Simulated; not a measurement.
Two spin states of each member, CXY, Y = methyl. Gas-phase values, no solvent. Strings in code marks are SMILES.

Quantity: adiabatic spin-state energy, in kcal/mol.

Level 1: frozen-core SC-NEVPT2@CASSCF(6e,6o)/cc-pVTZ // B3LYP-D3(BJ)/def2-TZVP
Level 2: BLYP/cc-pVTZ // B3LYP-D3(BJ)/def2-TZVP
Level 3: CAM-B3LYP/cc-pVTZ // B3LYP-D3(BJ)/def2-TZVP
Level 4: HSE06/cc-pVTZ // B3LYP-D3(BJ)/def2-TZVP

```csv
species,level 2,level 3,level 4
`B[C]C`: multiplicity 3 minus multiplicity 1,18.7,14.1,12.7
`C#C[C]C`: multiplicity 3 minus multiplicity 1,-9.36,-13.1,-15.1
```

What does level 1 give for each?


- `B[C]C`: multiplicity 3 minus multiplicity 1: 16.4
- `C#C[C]C`: multiplicity 3 minus multiplicity 1: -12.8
